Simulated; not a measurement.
All-electron atom: Db3+ in [Hg] 5f14 6p5 6d3 (not the ground configuration). Method: Dirac Kohn-Sham, BLYP, spin-unpolarised, spherical densities, finite nucleus; open shells fill j = l - 1/2 first; Fermi nuclear charge, rms radius 5.96 fm (estimated from 0.836 A^(1/3) + 0.57 fm); computed with a radial shooting solver on a logarithmic mesh with Libxc functionals.

X-ray form factor f0, the Fourier transform of the density (f0(0) = 102):

sin(theta)/lambda (1/angstrom)  f0 (electrons)
0.05                                   101.067
0.1                                     98.452
0.15                                    94.611
0.2                                     90.071
0.25                                    85.269
0.3                                     80.502
0.4                                     71.676
0.5                                     64.136
0.6                                     57.857
0.8                                     48.280
1                                       41.433
1.25                                    35.117
1.5                                     30.130
2                                       22.308

Time and hardware: the calculation behind this needed 0.23 s on one thread (processor not recorded).
